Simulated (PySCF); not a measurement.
Problem. What does the PBE0-D3(BJ)/def2-SVP structure of In(SMe2)Et3 (`C[CH2][In]([CH2]C)([CH2]C)<-[S](C)C`) look like in three dimensions?

Solution. 
```xyz
31
C8H21InS angstrom
In    -0.0344    0.1731   -0.7942
S     -0.1582   -0.0986    1.9839
C      1.1335    1.0656    2.4633
C      0.6946   -1.6723    2.2024
H      2.0370    0.9211    1.8542
H      1.3690    0.9607    3.5319
H      0.7336    2.0723    2.2791
H      1.6178   -1.7050    1.6071
H      0.9159   -1.8434    3.2654
H      0.0096   -2.4535    1.8460
C      2.1607    0.0580   -0.9819
C      2.6353   -0.2822   -2.3919
H      2.5354   -0.7006   -0.2710
H      2.5911    1.0213   -0.6583
H      3.7357   -0.3494   -2.4676
H      2.2334   -1.2488   -2.7391
H      2.3154    0.4747   -3.1274
C     -0.9920    2.1513   -0.8145
C     -2.2472    2.2656    0.0432
H     -1.2260    2.3913   -1.8662
H     -0.2375    2.8946   -0.5036
H     -2.6915    3.2773    0.0160
H     -3.0318    1.5636   -0.2827
H     -2.0497    2.0347    1.1041
C     -1.1841   -1.6657   -1.1531
C     -2.5126   -1.7484   -0.4098
H     -0.5360   -2.5195   -0.8881
H     -1.3490   -1.7520   -2.2411
H     -3.0415   -2.7029   -0.5845
H     -2.3872   -1.6513    0.6828
H     -3.2010   -0.9423   -0.7110
```

Orientation and origin are arbitrary. Atoms count from 1 in this order. All 3 C–C bonds measure 1.525 to 1.526 Å. S2 (sulfur bonded to 2 C and In) is pyramidal (angles 101.1°, 100.6° and 99.8°, sum 301.5°, 0.93 Å off the plane of its three neighbours). In1 (indium bonded to 3 C and S) has angles from 93.3° to 121.6°. Of the pairs four or more bonds apart, H8···H13 is among the closest relative to their van der Waals radii: 2.32 Å, 97 % of the sum of Bondi's values.

Bonds between heavy atoms (Å): In1–S2 2.794, In1–C11 2.206, In1–C18 2.198, In1–C25 2.198, S2–C3 1.804, S2–C4 1.803, C11–C12 1.526, C18–C19 1.525, C25–C26 1.525.

The calculation used PBE0-D3(BJ)/def2-SVP geometry optimisation, gas phase, def2 core potentials past Kr in PySCF 2.14.0.

Point group: C1 (no symmetry element, even within 0.4 Å). Stationary, but not proved a minimum. One conformer, not necessarily the lowest (C11–In1–S2–C3 46°, S2–In1–C11–C12 161°, S2–In1–C18–C19 -47°, S2–In1–C25–C26 52°).

The run took 12 min wall, 28 min CPU on 2 threads of an Intel Xeon Platinum 8259CL at 2.50 GHz, no GPU, shared host, and the process peaked at 1.7 GiB of memory. These figures are those of the optimisation.
